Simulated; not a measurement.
The same molecule with X = B, Ga, In. PBE0-D4/def2-TZVP geometries, multiplicity 1.

Elements past krypton have def2 core potentials. Scalar relativity is left out up to krypton.

```
 X                 molecule  mean X–C bond length / Å  HOMO energy (PBE/def2-TZVPP) / eV  LUMO energy (PBE0/def2-TZVPP) / eV  HOMO energy (PBE0/def2-TZVPP) / eV
Ga  `N#[C][Ga]([C]#N)[C]#N`                     1.909                              -9.22                               -4.17                              -10.84
In  `N#[C][In]([C]#N)[C]#N`                     2.083                              -8.99                               -3.96                              -10.58
```

Give the row for X = B, `N#CB(C#N)C#N`. (An estimate is asked.)

Computed: 
```tsv
X	molecule	mean X–C bond length / Å	HOMO energy (PBE/def2-TZVPP) / eV	LUMO energy (PBE0/def2-TZVPP) / eV	HOMO energy (PBE0/def2-TZVPP) / eV
B	`N#CB(C#N)C#N`	1.519	-9.64	-5.27	-11.05
```

From B to In the mean X–C bond length rises at each step, by 0.564 Å in all; the HOMO energy (PBE/def2-TZVPP) rises at each step, by 0.65 eV in all; the LUMO energy (PBE0/def2-TZVPP) rises at each step, by 1.31 eV in all; the HOMO energy (PBE0/def2-TZVPP) rises at each step, by 0.47 eV in all. Bonds lengthen as the atom grows down the group.

Wall-clock times of runs on species here (7 atoms): PBE0-D4/def2-TZVPP single point (3 runs), 3.8 to 4 s each on 2 to 4 threads; PBE0-D4/def2-TZVP vibrational analysis (3 runs), 40 s to 3 min each on 2 to 4 threads, plus one NVIDIA H100 GPU for one of the runs. They ran on AMD EPYC 7R13 or Arm Neoverse V2 (where recorded). Some hosts and some GPUs were shared, so the times are rough. The program was a development build.
